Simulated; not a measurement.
Results of a calculation; reference values are marked as such.
Ga3+, configuration [Ne] 3s2 3p4 3d10 4f2 (not the ground configuration). Level of theory: scalar-relativistic Kohn-Sham, LDA (Slater exchange, Perdew-Zunger correlation), spin-polarised, spherical densities, point nucleus; open shells are filled with parallel spins first (a radial shooting solver on a logarithmic mesh with Libxc functionals).

Normalised radial functions P(r) = r R(r), r in bohr:

r           3p up  3p down  4s down
0.001875   0.0014   0.0014   0.0315
0.002148   0.0019   0.0019   0.0356
0.002481   0.0024   0.0024   0.0405
0.002865   0.0032   0.0032   0.0461
0.003283   0.0041   0.0041   0.0519
0.003791   0.0053   0.0053   0.0587
0.004378   0.0069   0.0069   0.0663
0.005016   0.0089   0.0089   0.0741
0.005793   0.0116   0.0116   0.0831
0.00669    0.0151   0.0151   0.0928
0.007665   0.0194   0.0193   0.1026
0.008852   0.0252   0.0251   0.1134
0.01022    0.0326   0.0325   0.1244
0.01171    0.0416   0.0414   0.1349
0.01353    0.0536   0.0534   0.1455
0.01562    0.0688   0.0685   0.1552
0.0179     0.0867   0.0864   0.1627
0.02067    0.1102   0.1098   0.1683
0.02387    0.1391   0.1386   0.1702
0.02735    0.1723   0.1717   0.1676
0.03158    0.2143   0.2135   0.1589
0.03648    0.2638   0.2629   0.1429
0.04179    0.3177   0.3166   0.1197
0.04826    0.3817   0.3803   0.0859
0.05574    0.4512   0.4496   0.0422
0.06386    0.5195   0.5176  -0.0075
0.07375    0.5900   0.5878  -0.0673
0.08517    0.6522   0.6498  -0.1310
0.09758    0.6955   0.6930  -0.1898
0.1127     0.7151   0.7124  -0.2437
0.1301     0.6961   0.6935  -0.2803
0.1491     0.6328   0.6304  -0.2907
0.1722     0.5090   0.5070  -0.2683
0.1989     0.3231   0.3217  -0.2063
0.2278     0.0935   0.0928  -0.1116
0.2631    -0.1945  -0.1943   0.0200
0.3039    -0.5059  -0.5046   0.1684
0.3482    -0.7930  -0.7906   0.3033
0.4021    -1.0555  -1.0518   0.4144
0.4643    -1.2421  -1.2375   0.4664
0.532     -1.3273  -1.3227   0.4432
0.6144    -1.3134  -1.3098   0.3347
0.7096    -1.2024  -1.2010   0.1472
0.8129    -1.0312  -1.0325  -0.0817
0.9388    -0.8122  -0.8161  -0.3458
1.084     -0.5888  -0.5944  -0.5916
1.242     -0.4000  -0.4060  -0.7702
1.435     -0.2410  -0.2462  -0.8731
1.657     -0.1299  -0.1335  -0.8743
1.898     -0.0645  -0.0667  -0.7903
2.192     -0.0268  -0.0278  -0.6386
2.532     -0.0095  -0.0098  -0.4611
2.9       -0.0030  -0.0031  -0.3034
3.35      -0.0007  -0.0007  -0.1713
3.869     -0.0001  -0.0001  -0.0836
4.432     0.0000  0.0000  -0.0365
5.119     0.0000  0.0000  -0.0127
5.911     0.0000  0.0000  -0.0036
6.773     0.0000  0.0000  -0.0009
7.822     0.0000  0.0000  -0.0001
9.033     0.0000  0.0000  0.0000
10.35     0.0000  0.0000  0.0000
11.95     0.0000  0.0000  0.0000

3p up: eigenvalue -169.08 eV, 1 radial node at r = 0.239 bohr, <r> = 0.659 bohr, 90 % of the charge inside 1.01 bohr. 3p down: eigenvalue -165.96 eV, 1 radial node at r = 0.239 bohr, <r> = 0.662 bohr, 90 % of the charge inside 1.01 bohr. 4s down (empty): eigenvalue -50.979 eV, 3 radial nodes at r = 0.0626, 0.258, 0.776 bohr, <r> = 1.71 bohr, 90 % of the charge inside 2.48 bohr.

Time and hardware: the calculation behind this took 0.15 s of wall time on one thread (processor not recorded).
